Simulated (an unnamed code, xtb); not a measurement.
## Relative energy of two structures of CH6AlMgN

Structure I is a singlet given by its coordinates and structure II is a singlet given by its coordinates. Both are isolated molecules in the gas phase, relaxed with B3LYP-D3(BJ)/def2-SVP.

I (Å):

| atom | x (Å) | y (Å) | z (Å) |
| --- | --- | --- | --- |
| C | -0.5080 | 1.7872 | -2.3087 |
| Al | -0.4758 | -0.3656 | 2.4733 |
| Mg | -0.5926 | 0.4523 | -0.7016 |
| N | -0.6767 | -0.8066 | 0.7630 |
| H | -1.0875 | 2.7054 | -2.1094 |
| H | 0.5276 | 2.0983 | -2.5307 |
| H | -0.9173 | 1.3390 | -3.2308 |
| H | -0.8466 | -1.7949 | 0.5665 |
| H | -0.5464 | -1.4026 | 3.6734 |
| H | -0.2128 | 1.1893 | 2.7182 |

Close contacts (Å): C1–Mg3 2.09, Al2–Mg3 3.28, Al2–N4 1.78, Mg3–N4 1.93, C1–H5 1.10, C1–H6 1.10, C1–H7 1.10, Al2–H9 1.59, Al2–H10 1.60, N4–H8 1.02.

II (Å):

```xyz
10

C     0.6559    1.4553   -0.5374
Al    0.6599   -0.4553   -1.0210
Mg   -1.9928   -0.8124    0.8767
N    -0.6259   -1.4648   -0.3109
H     0.5709    2.0931   -1.4352
H    -0.1628    1.7515    0.1440
H     1.6017    1.7432   -0.0448
H     1.7642   -1.0504   -1.9982
H    -0.6118   -2.4534   -0.5693
H    -3.1960   -0.2447    1.9206
```

Close contacts (Å): C1–Al2 1.97, Al2–Mg3 3.28, Al2–N4 1.78, Mg3–N4 1.92, C1–H5 1.10, C1–H6 1.11, C1–H7 1.10, Al2–H8 1.59, Mg3–H10 1.69, N4–H9 1.02.

**Question.** Estimate which is lower in electronic energy at CCSD(T)/def2-SVP + ΔMP2/def2-TZVPP, and by roughly how much.

**Answer.** The CCSD(T)/def2-SVP + ΔMP2/def2-TZVPP calculation puts structure II lower, by 10.1 kJ/mol.

How the difference moves with the method:

| level | geometry | E(II) − E(I) (kJ/mol) | departure from the last row (kJ/mol) | job, with rough time for the two |
| --- | --- | --- | --- | --- |
| B3LYP-D3(BJ)/def2-SVP | B3LYP-D3(BJ)/def2-SVP | −13.3 | −3.2 | optimisation, 92 s |
| HF/def2-SVP | B3LYP-D3(BJ)/def2-SVP | −15.5 | −5.4 | part of the CCSD(T) run |
| MP2/def2-SVP | B3LYP-D3(BJ)/def2-SVP | −9.6 | +0.5 | part of the CCSD(T) run |
| CCSD(T)/def2-SVP | B3LYP-D3(BJ)/def2-SVP | −11.3 | −1.2 | single point |
| CCSD(T)/def2-SVP + ΔMP2/def2-TZVPP | B3LYP-D3(BJ)/def2-SVP | −10.1 |  | single point, 18 s |

The levels shown agree on the order. The largest departure from CCSD(T)/def2-SVP + ΔMP2/def2-TZVPP is that of HF/def2-SVP, 5.4 kJ/mol. A small imaginary or near-zero mode remains, so no thermal terms are given. Levels run at GFN2-xTB geometries aren't shown. The last row adds to CCSD(T) the change of the MP2 difference between the two basis sets, here +1.2 kJ/mol.

The correlated steps freeze 8 core orbitals; the last core shell of Mg is correlated, in a basis made for valence electrons. Codes used: unnamed code; the last row on 2 threads of Arm Neoverse V1 on a shared host.

Time and hardware: 14 timed runs behind this (inputs of 10 atoms), on 2 threads of Arm Neoverse V1. The machines were shared with other jobs. The unnamed code was a development build.
